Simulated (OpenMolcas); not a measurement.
**Pa4+: moving or changing the point charges**

Pa4+ among 8 point charges of -0.5 e arranged as a hexagonal bipyramid (D6h), 2.78 Å from the ion.

| Property | Result |
| --- | --- |
| Program | OpenMolcas 26.06 |
| Method | CASSCF |
| Basis | ANO-RCC-VTZP [9s8p6d4f2g1h] |
| Scalar Hamiltonian | DKH2, point nucleus |
| Active space | 1 electron in 7 orbitals (5f) |
| State averaging | 2S+1 = 2 odd, 7 roots |
| Spin-orbit coupling | state interaction with AMFI integrals over the reference wave functions |

Runs around this geometry, states. Energies in cm-1 above the lowest state or level, χT in cm3 K/mol.

```
R (Å)  q (e)  Ground state  First state of that spin  First gap with spin-orbit (degeneracies)  Width of lowest J  χT at 300 K
 2.78  -0.25      2S+1 = 2                      13.0                               25.6 (2, 2)                280        0.789
 2.78   -0.5      2S+1 = 2                      26.3                               51.1 (2, 2)                554        0.758
 2.91   -0.5      2S+1 = 2                       4.0                               26.5 (2, 2)                471        0.770
 3.22   -0.5      2S+1 = 2                      23.8                                5.9 (2, 2)                335        0.786
```

Taking the width of the lowest J multiplet as R^-n, n = -ln(335 / 554) / ln(3.22 / 2.78) = 3.4 between the shortest and longest distance.

Scaling the charges by -0.25 / -0.5 = 0.50 scales the width of the lowest J multiplet by 280 / 554 = 0.51; with fixed orbitals a first-order splitting would follow the charge.

This is an electrostatic model: the charges have no orbitals. An unlabelled pair can be two single states that coincide in this model. No measured value stands beside these numbers.

A state without a sure symmetry label is named by its multiplicity alone.

Time and hardware: 4 timed runs behind this took 4.1 to 5.1 s of wall time each, on one thread of Arm Neoverse V1 or Intel Xeon Platinum 8488C (Sapphire Rapids), where recorded. Launch command: `OMP_NUM_THREADS=1 MOLCAS_MEM=2252 MOLCAS_PROJECT=a pymolcas a.inp > a.log`. Some hosts were shared with other jobs.
